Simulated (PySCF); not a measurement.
Ionisation of coumarin

Molecule: coumarin, `O=c1ccc2ccccc2o1` (C9H6O2). Numbering: `[O:1]=[c:2]1[cH:3][cH:4][c:5]2[cH:6][cH:7][cH:8][cH:9][c:10]2[o:11]1` These are map numbers, not IUPAC locants.

These are calculated values, ωB97X-D3(BJ)/ma-def2-SVP in PySCF (grid level 2) at geometries from PBE0-D3(BJ)/def2-SVP. Thermal corrections: GFN2-xTB frequencies, unscaled, ideal gas at 298.15 K and 1 bar, quasi-RRHO entropy. These were taken at the GFN2-xTB minima.

Frontier levels of the parent: HOMO -9.21 eV, LUMO -0.19 eV.

Oxidation to the radical cation:
| Quantity | Value |
| --- | --- |
| Vertical ionisation energy (electronic) | 8.97 eV |
| Adiabatic ionisation energy (with zero-point energy) | 8.73 eV |
| Adiabatic, electronic part | 8.83 eV |
| Vertical gap at the product's structure | 8.67 eV |
| Inner reorganisation energy (four-point) | 293 meV |
| Relaxation of product / of parent | 138 / 156 meV |
| ⟨S²⟩ of the product | 0.821 |
| Largest spin populations | C3 0.34, C5 0.27, O1 0.24, C7 0.23 |
| Largest changes of atomic charge | O1 0.17, C3 0.11, C10 0.10, C7 0.10 |
| Distances that move most (Å) | C5–C10 1.407 → 1.453; C10–O11 1.349 → 1.310; C7–C8 1.401 → 1.432; C2–O11 1.380 → 1.408 |
| Potential in acetonitrile | 6.68 V absolute (solvation -36 → -230 kJ/mol) |

Solvents are IEF-PCM continua (electrostatics only, gas-phase structures); absolute potentials refer to an electron at rest in vacuum.

Measured values (NIST Chemistry WebBook, evaluated or the median of agreeing entries): vertical ionisation energy 8.72 eV (computed 8.97, difference 0.25).

Known limits: ma-def2-SVP is a small basis, whose errors can reach tens of kJ/mol.

The PySCF run behind this (17 atoms in its input) needed 9.7 min (wall time) on one thread of Arm Neoverse V2, with a peak memory of 1.3 GiB. The host was shared with other jobs, which can slow a run.
